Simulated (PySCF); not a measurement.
CH4CdO, singlet, at a GFN2-xTB geometry (such geometries of metal compounds can be far from the true shape) (core potentials on Cd).

Input for PySCF:
```python
from pyscf import gto, scf, solvent

mol = gto.M(
    atom='''
Cd   -0.00487307   -0.08356923    0.59918158
H    -0.39221381    1.33113832    1.30147417
O     0.25304425   -0.48349664   -1.32900058
C    -0.12122165    0.62238678   -2.08368966
H    -0.34854814    1.53668924   -1.46891107
H     0.69101360    0.88522822   -2.77451626
H    -1.01336810    0.39191938   -2.68462003
''',
    basis='def2-svp',
    ecp={'Cd': 'def2-svp'},
    verbose=3,
)

mf = scf.RHF(mol)
mf = mf.PCM()
mf.with_solvent.method = 'COSMO'
mf.with_solvent.eps = 35.688
mf.kernel()
```

What does this run give for the HOMO energy, number of basis functions, Mulliken (on the basis functions themselves) charges in atom order, total energy, nuclear repulsion energy, HOMO-LUMO gap?


- HOMO energy = -10.25 eV
- number of basis functions = 79
- Mulliken (on the basis functions themselves) charges in atom order = Cd1 1.07, H2 -0.41, O3 -0.89, C4 0.26, H5 -0.01, H6 -0.01, H7 -0.01
- total energy = -281.7615 Eh
- nuclear repulsion energy = 118.5736 Eh
- HOMO-LUMO gap = 12.06 eV
